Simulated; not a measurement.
Species: the vanadium ion V2+. Configuration: [Ar] 3d2.5 4p0.5 (fractional occupations, a model configuration).

Method: scalar-relativistic Kohn-Sham, exchange-only B88, spin-polarised, spherical densities, finite nucleus; open shells are filled with parallel spins first; Fermi nuclear charge, rms radius 3.6002 fm; computed with a radial shooting solver on a logarithmic mesh with Libxc functionals.

Energy parts (hartree):
part                   energy
total              -947.43298
kinetic             957.05009
electron-nucleus  -2241.17714
Hartree             380.70083
exchange            -44.00677

Orbitals (lengths in bohr, moments of r in powers of bohr; <r^-3> diverges for s and p1/2; r(max) is where P^2 peaks):
orbital  occ.  eigenvalue (hartree)  <r^-3>   r(max)
1s up       1             -197.9315       -  0.04349
1s down     1             -197.9314       -  0.04349
2s up       1             -22.87516       -   0.2557
2s down     1             -22.83859       -   0.2555
2p up       3             -19.22208   310.5   0.2080
2p down     3             -19.19369   311.3   0.2079
3s up       1              -3.32192       -   0.8177
3s down     1              -3.21257       -   0.8179
3p up       3              -2.35697   37.45   0.8416
3p down     3              -2.24833   37.25   0.8420
3d up     2.5              -0.90192   2.931   0.8703
3d down     0              -0.79394   2.915   0.8731
4s up       0              -0.71450       -    2.417
4p up     0.5              -0.52827   3.880    2.822
4d up       0              -0.29116  0.3147    4.136

The highest occupied level is 4p up at -14.375 eV. The configuration is held as typed, so some empty levels lie below it. Summed over all electrons, <r^2> = 20.91 bohr^2, which gives a Langevin (diamagnetic) susceptibility term of -16.6 x 10^-6 cm^3/mol.

Timing: the calculation behind this took 0.38 s of wall time on one thread (processor not recorded).
